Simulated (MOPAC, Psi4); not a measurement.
Interaction energy of ClF ··· Br- (SMILES FCl and [Br-]) (charge -1), singlet. Monomers: optimised at B3LYP-D3(BJ) (def2-TZVP), held rigid. Orientation: lowest of the rigid-body minima from ten starts at GFN2-xTB (searched outside a hard wall at short contacts). The monomers approach along the line of their centres of mass (distance R); nothing else relaxes. The shortest distances reach bonding range, where SAPT0 and rigid monomers are unreliable.

Geometry at R = 3.14 Å (first 2 atoms: monomer A):
```
3

F      0.8205     0.0000     0.0000
Cl    -0.8205     0.0000     0.0000
Br    -3.3905     0.0000     0.0015
```

Methods: PBE0/def2-TZVPD, counterpoise-corrected (Psi4); SCS-MP2/aug-cc-pVTZ = DF-SCS-MP2/aug-cc-pVTZ, frozen core, counterpoise-corrected run with Psi4 1.11; PBE/def2-TZVPD, counterpoise-corrected (Psi4); PM3, restricted, heats of formation (MOPAC); HF/aug-cc-pVTZ, counterpoise-corrected (Psi4).

Interaction energies in kcal/mol (negative: bound); R is the distance of the centres of mass, d the Cl2···Br3 distance.

| R / Å | d / Å | PBE0/def2-TZVPD | SCS-MP2/aug-cc-pVTZ | PBE/def2-TZVPD | PM3 | HF/aug-cc-pVTZ |
|---|---|---|---|---|---|---|
| 3.14 | 2.57 | -25.71 | -18.24 | -28.62 | -22.71 | -10.04 |
| 3.37 | 2.80 | -24.37 | -18.24 | -27.59 | -19.33 | -12.56 |
| 3.56 | 2.99 | -21.81 | -16.62 | -25.17 | -14.45 | -12.60 |
| 3.87 | 3.30 | -17.23 | -13.34 | -20.69 | -9.90 | -11.21 |
| 4.15 | 3.58 | -13.65 | -10.69 | -17.12 | -8.11 | -9.58 |
| 4.66 | 4.09 | -8.98 | -7.21 | -12.48 | -6.23 | -7.02 |
| 5.34 | 4.77 | -5.51 | -4.58 | -9.26 | -4.59 | -4.78 |
| 6.32 | 5.75 | -3.25 | -2.75 | — | -3.12 | -3.02 |
| 7.63 | 7.06 | -2.21 | -1.65 | — | -2.05 | -1.87 |

Lowest grid point: PBE0/def2-TZVPD -25.71 kcal/mol at R = 3.14 Å; SCS-MP2/aug-cc-pVTZ -18.24 kcal/mol at R = 3.14 Å; PBE/def2-TZVPD -28.62 kcal/mol at R = 3.14 Å; PM3 -22.71 kcal/mol at R = 3.14 Å; HF/aug-cc-pVTZ -12.60 kcal/mol at R = 3.56 Å.

Dashes: no converged value, or the column stops at the first point that the program doubted or that broke a chosen test of continuity, which isn't proof of a fault.
